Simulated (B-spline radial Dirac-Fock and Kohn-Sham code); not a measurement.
**Form factor and incoherent scattering function of Es⁴⁰⁺**

System: Es⁴⁰⁺, configuration 1s2 2s2 2p6 3s2 3p6 3d10 4s2 4p6 4d10 4f13.

Calculated with a radial finite-basis atomic code, using Dirac-Fock densities. f₀ is the Fourier transform of the spherical electron density, S the Waller-Hartree incoherent function, and s = sin θ/λ. The electron scattering factor follows from the Mott-Bethe formula f_e = 0.023934 Å⁻¹·(Z − f₀)/s².

```
s (Å⁻¹)      f₀       S  f_e (Å)
      0  59.000   0.000        –
   0.04  58.958   0.029  598.975
   0.05  58.935   0.046  383.569
   0.07  58.872   0.089  196.004
   0.08  58.833   0.116  150.212
   0.11  58.685   0.220   79.744
   0.13  58.561   0.306   57.270
   0.17  58.252   0.521   33.746
   0.21  57.864   0.789   22.325
   0.26  57.271   1.197   14.774
   0.32  56.410   1.787    9.955
   0.41  54.834   2.852    6.288
   0.51  52.735   4.248    4.257
   0.63  49.829   6.140    2.965
   0.79  45.518   8.870    2.051
   0.99  39.866  12.351    1.444
   1.24  33.128  16.474    1.025
   1.55  26.187  21.013    0.725
   1.94  20.189  25.932    0.501
   2.42  16.076  31.152    0.339
   3.03  13.274  36.613    0.223
   3.79  10.644  41.565    0.147
   4.73   7.917  45.639    0.097
```

f₀ starts at the number of electrons, 59, and has fallen to half at s ≈ 1.40 Å⁻¹. The sum of ⟨r²⟩ over the electrons is 3.545 bohr². For an ion f_e diverges as s goes to zero, because of the net charge.
